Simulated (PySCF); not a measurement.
InP (SMILES [P]=[In]), triplet, at a GFN2-xTB geometry (such geometries of metal compounds can be far from the true shape) (core potentials on In); PBE/def2-SVP, IEF-PCM(tetrahydrofuran) run with PySCF.

Input for PySCF:
```python
from pyscf import gto, scf, dft, solvent

mol = gto.Mole()
mol.atom = '''
    In   -0.000000   -0.000000   -0.613897
    P     0.000000    0.000000    2.005398
'''
mol.basis = 'def2-svp'
mol.ecp = {'In': 'def2-svp'}
mol.charge = 0
mol.spin = 2
mol.verbose = 4
mol.build()

mf = dft.UKS(mol)
mf.xc = 'pbe'
mf = mf.PCM()
mf.with_solvent.method = 'IEF-PCM'
mf.with_solvent.eps = 7.4257
mf.kernel()
```

The log (banner, timings and long lists left out):

```
PySCF version 2.14.0

[INPUT] verbose = 4
[INPUT] num. atoms = 2
[INPUT] num. electrons = 36
[INPUT] charge = 0
[INPUT] spin (= nelec alpha-beta = 2S) = 2
[INPUT] symmetry False subgroup None
[INPUT] Mole.unit = angstrom
[INPUT] Symbol           X                Y                Z      unit          X                Y                Z       unit  Magmom
[INPUT]  1 In     0.000000000000   0.000000000000  -0.613897000000 AA    0.000000000000   0.000000000000  -1.160097198692 Bohr   0.0
[INPUT]  2 P      0.000000000000   0.000000000000   2.005398000000 AA    0.000000000000   0.000000000000   3.789652990751 Bohr   0.0

nuclear repulsion = 63.6395753207638
number of shells = 18
number of NR pGTOs = 97
number of NR cGTOs = 44
basis = def2-svp
ecp = {'In': 'def2-svp'}

******** <class 'pyscf.solvent._attach_solvent.PCMUKS'> ********
method = PCMUKS
initial guess = minao
damping factor = 0
level_shift factor = 0
DIIS = <class 'pyscf.scf.diis.CDIIS'>
diis_start_cycle = 1
diis_space = 8
diis_damp = 0
SCF conv_tol = 1e-09
SCF conv_tol_grad = None
SCF max_cycles = 50
direct_scf = True
direct_scf_tol = 1e-13
number electrons alpha = 19  beta = 17
XC library pyscf.dft.libxc version 7.1.2
    S. Lehtola, C. Steigemann, M. J. T. Oliveira, and M. A. L. Marques,  SoftwareX 7, 1–5 (2018)
XC functionals = pbe
    J. P. Perdew, K. Burke, and M. Ernzerhof,  Phys. Rev. Lett. 77, 3865 (1996)
    J. P. Perdew, K. Burke, and M. Ernzerhof,  Phys. Rev. Lett. 78, 1396 (1997)
    J. P. Perdew, K. Burke, and M. Ernzerhof,  Phys. Rev. Lett. 77, 3865 (1996)
    J. P. Perdew, K. Burke, and M. Ernzerhof,  Phys. Rev. Lett. 78, 1396 (1997)
radial grids:
    Treutler-Ahlrichs [JCP 102, 346 (1995); DOI:10.1063/1.469408] (M4) radial grids

becke partition: Becke, JCP 88, 2547 (1988); DOI:10.1063/1.454033
pruning grids: <function nwchem_prune>
grids dens level: 3
symmetrized grids: False
atomic radii adjust function: <function treutler_atomic_radii_adjust>
small_rho_cutoff = 0
******** <class 'pyscf.solvent.pcm.PCM'> (In testing) ********

WARN: PCM is an experimental feature. It is still in testing.
Features and APIs may be changed in the future.

lebedev_order = 29 (302 grids per sphere)
eps = 7.4257
frozen = False
Set gradient conv threshold to 3.16228e-05
tot grids = 41056
PCM E_diel = -0.181467704528459
Solvent Energy = -0.181467704528459
init E= -510.55831488629

PCM E_diel = -0.214269552746676
Solvent Energy = -0.214269552746676
cycle= 1 E= -529.741753574916  delta_E= -19.2  |g|= 1.48  |ddm|= 8.82
PCM E_diel = -0.961599608822537
Solvent Energy = -0.961599608822537
cycle= 2 E= -515.061621448703  delta_E= 14.7  |g|= 5.91  |ddm|= 6.22

PCM E_diel = -0.172102247760135
Solvent Energy = -0.172102247760135
cycle= 3 E= -530.608627707216  delta_E= -15.5  |g|= 0.736  |ddm|= 4.16
PCM E_diel = -0.128148080700634
Solvent Energy = -0.128148080700634
cycle= 4 E= -530.704666056632  delta_E= -0.096  |g|= 0.575  |ddm|= 2.47
PCM E_diel = -0.0429944581750789
Solvent Energy = -0.0429944581750789
cycle= 5 E= -531.126433582572  delta_E= -0.422  |g|= 0.196  |ddm|= 1.73
PCM E_diel = -0.00449855069845982
Solvent Energy = -0.00449855069845982
cycle= 6 E= -531.168853028836  delta_E= -0.0424  |g|= 0.0891  |ddm|= 1.13
PCM E_diel = -0.00458946957734939
Solvent Energy = -0.00458946957734939
cycle= 7 E= -531.177523723994  delta_E= -0.00867  |g|= 0.0361  |ddm|= 0.172
PCM E_diel = -0.00603825056044512
Solvent Energy = -0.00603825056044512
cycle= 8 E= -531.179238597173  delta_E= -0.00171  |g|= 0.0101  |ddm|= 0.0948
PCM E_diel = -0.00598834292887554
Solvent Energy = -0.00598834292887554
cycle= 9 E= -531.17933461249  delta_E= -9.6e-05  |g|= 0.0027  |ddm|= 0.0189
PCM E_diel = -0.00610344516439454
Solvent Energy = -0.00610344516439454
cycle= 10 E= -531.179342219666  delta_E= -7.61e-06  |g|= 0.000343  |ddm|= 0.0079
PCM E_diel = -0.00610942999206103
Solvent Energy = -0.00610942999206103
cycle= 11 E= -531.179342323167  delta_E= -1.04e-07  |g|= 9.19e-05  |ddm|= 0.000767
PCM E_diel = -0.00611290321303037
Solvent Energy = -0.00611290321303037
cycle= 12 E= -531.179342332255  delta_E= -9.09e-09  |g|= 9.4e-06  |ddm|= 0.00025
PCM E_diel = -0.00611302207003494
Solvent Energy = -0.00611302207003494
cycle= 13 E= -531.179342332314  delta_E= -5.95e-11  |g|= 1.39e-06  |ddm|= 1.95e-05
PCM E_diel = -0.00611299938424905
Solvent Energy = -0.00611299938424905
Extra cycle  E= -531.179342332316  delta_E= -1.82e-12  |g|= 9.13e-07  |ddm|= 4.61e-06
converged SCF energy = -531.179342332316  <S^2> = 2.006223  2S+1 = 3.0041458
```
